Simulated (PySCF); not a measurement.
## From computed data to an observable: oscillator strength and radiative lifetime

In(H)3(HOMe) (CH₇InO), SMILES CO.[InH3] (of its parts, which are bonded in the computed structure), neutral, multiplicity 1.

The structure is a stationary point at PBE0-D3(BJ)/def2-SVP. The def2 effective core potentials stand for the cores of In; spin–orbit coupling is left out.

TDA-LC-ωPBE/def2-SVPD run with PySCF puts the first singlet state with f over 0.02 at 7.61 eV (vertical), with the transition dipole (0.598, -0.275, -0.849) in atomic units.

Problem. Find the oscillator strength, the wavelength and the radiative lifetime that this transition would have in vacuum if emission retraced absorption.

Solution. 
|μ|² = 1.1540 au, so |μ| = 2.73 D. ΔE = 7.61/27.211 = 0.2797 hartree. f = (2/3) ΔE |μ|² = 0.215 (the program prints 0.215).
λ = 1239.84/7.61 = 163 nm; ν = 61379 cm⁻¹.
Einstein's coefficient A = 0.6670 ν² f s⁻¹ (ν in cm⁻¹) = 5.4e8 s⁻¹, so τ = 1/A = 1.8 ns. This state is S3; the lower singlets have f = 0.004, 0.010. The figure is the radiative limit of this one transition; relaxation, internal conversion, crossing to triplets and a medium change what is measured.
